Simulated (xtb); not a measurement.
xtb input:

```bash
xtb mol.xyz --gfn 2 --ohess tight --chrg 0 --uhf 2
```
mol.xyz:
```
3

O     -1.45223786     0.10852961     0.03782917
Si    -0.02058784     0.01117911     0.02773017
O      1.51710649    -0.07267972    -0.01551793
```

### Question
Predict the final energy.

### Answer
-9.77664 Eh (GFN2-xTB).
